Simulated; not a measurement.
All-electron atom: Hs+ in [Rn] 5f14 6d5 7s2.

Calculated with a radial shooting solver on a logarithmic mesh with Libxc functionals: Dirac Kohn-Sham, BLYP, spin-unpolarised, spherical densities, finite nucleus; open shells fill j = l - 1/2 first; Fermi nuclear charge, rms radius 5.97 fm (estimated from 0.836 A^(1/3) + 0.57 fm).

Energy parts (eV):
part                       energy
total                 -1166353.67
kinetic                1601388.71
electron-nucleus      -3170340.06
Hartree                 420398.05
exchange-correlation    -17800.37

Orbitals (lengths in bohr, moments of r in powers of bohr):
| orbital | occ. | eigenvalue (eV) | <r> |
|---|---|---|---|
| 1s1/2 | 2 | -173494.0 | 0.01052 |
| 2s1/2 | 2 | -34633.91 | 0.04319 |
| 2p1/2 | 2 | -33686.50 | 0.03386 |
| 2p3/2 | 4 | -24852.71 | 0.04654 |
| 3s1/2 | 2 | -9182.441 | 0.1139 |
| 3p1/2 | 2 | -8724.115 | 0.1056 |
| 3p3/2 | 4 | -6606.499 | 0.1282 |
| 3d3/2 | 4 | -5886.675 | 0.1095 |
| 3d5/2 | 6 | -5508.313 | 0.1158 |
| 4s1/2 | 2 | -2567.204 | 0.2447 |
| 4p1/2 | 2 | -2345.928 | 0.2404 |
| 4p3/2 | 4 | -1751.752 | 0.2822 |
| 4d3/2 | 4 | -1405.740 | 0.2742 |
| 4d5/2 | 6 | -1306.120 | 0.2855 |
| 4f5/2 | 6 | -850.9155 | 0.2655 |
| 4f7/2 | 8 | -822.0741 | 0.2708 |
| 5s1/2 | 2 | -642.1518 | 0.4881 |
| 5p1/2 | 2 | -545.5608 | 0.4980 |
| 5p3/2 | 4 | -380.7474 | 0.5824 |
| 5d3/2 | 4 | -239.7983 | 0.6225 |
| 5d5/2 | 6 | -216.0182 | 0.6491 |
| 6s1/2 | 2 | -112.6551 | 1.029 |
| 6p1/2 | 2 | -80.1900 | 1.113 |
| 5f5/2 | 6 | -53.5924 | 0.7937 |
| 6p3/2 | 4 | -49.6951 | 1.362 |
| 5f7/2 | 8 | -49.1030 | 0.8144 |
| 7s1/2 | 2 | -15.3241 | 2.636 |
| 6d3/2 | 4 | -14.8233 | 1.901 |
| 6d5/2 | 1 | -12.7399 | 2.048 |

The highest occupied level is 6d5/2 at -12.740 eV. The electron density at the nucleus is 2.461e+07 e/bohr^3. Summed over all electrons, <r^2> = 71.72 bohr^2, which gives a Langevin (diamagnetic) susceptibility term of -56.8 x 10^-6 cm^3/mol. For comparison, the ionisation energy in NIST's Atomic Spectra Database is 18.2 eV (semi-empirical). In exact Kohn-Sham theory the highest level is minus the ionisation energy, but local and semilocal functionals leave it too shallow, through self-interaction and a potential that decays too fast; potentials with the right tail come closer. The density falls to 0.001 e/bohr^3 at r = 4.32 bohr.

Beside tabulated values, note that spin-unpolarised runs miss the spin-polarisation part of the exchange energy of open shells.

Cost: the calculation behind this needed 0.19 s of wall time on one thread (processor not recorded).
